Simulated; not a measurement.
Consider the redistribution: `CN(C)[SiH2]O` + `BSCS` → `CN(C)[SiH2]S` + `BSCO`.

Computed with an electronic-structure code on PBE0-D4/def2-TZVP structures; ΔE is electronic, products minus reactants. CBS: MP2 limit from def2 TZ/QZ plus the TZ coupled-cluster correction, frozen cores. DFT in def2-TZVPP. Each species was taken in one conformer, which may not be the lowest.

| species | B2PLYP energy (Eh) |
| --- | --- |
| `CN(C)[SiH2]O` | -500.96443 |
| `BSCS` | -862.07974 |
| `CN(C)[SiH2]S` | -823.80946 |
| `BSCO` | -539.20885 |

Work out ΔE.

ΔE = (-823.80946) + (-539.20885) − (-500.96443) − (-862.07974) = 0.02586 Eh = +67.9 kJ/mol. CCSD(T)/CBS gives +68.3 kJ/mol.

Largest T1 diagnostic among the species: 0.014.

From PBE to PBE0 (25 % exact exchange), in def2-TZVPP and without D4, ΔE moves by +3.1 kJ/mol.

Wall-clock times of runs on species here: CCSD(T)/def2-TZVPP single point (4 runs), 67 s to 14 min each. They ran on 2 to 4 threads of various AMD EPYC and Arm Neoverse processors. Shared hosts; development build.
